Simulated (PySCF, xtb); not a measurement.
Te(I)(OMe) (CH3IOTe), SMILES CO[Te]I. One conformer was computed; it need not be the lowest.

Harmonic wavenumbers (cm⁻¹) from GFN2-xTB (xtb 6.7.1) at its own minimum, in rising order: 67, 125, 199, 250, 260, 492, 1043, 1135, 1140, 1418, 1477, 1483, 2940, 2952, 2997.

Task: What does PBE-D3(BJ)/def2-SVP in PySCF give at its own minimum? (The exact figures need the calculation; the answer reports its results.)

Result: 64, 122, 184, 206, 276, 527, 1028, 1118, 1130, 1390, 1397, 1421, 2920, 3001, 3038. Paired by order, the mean absolute difference is 29 cm⁻¹ and the zero-point energies are 25.7 and 25.5 kcal/mol.
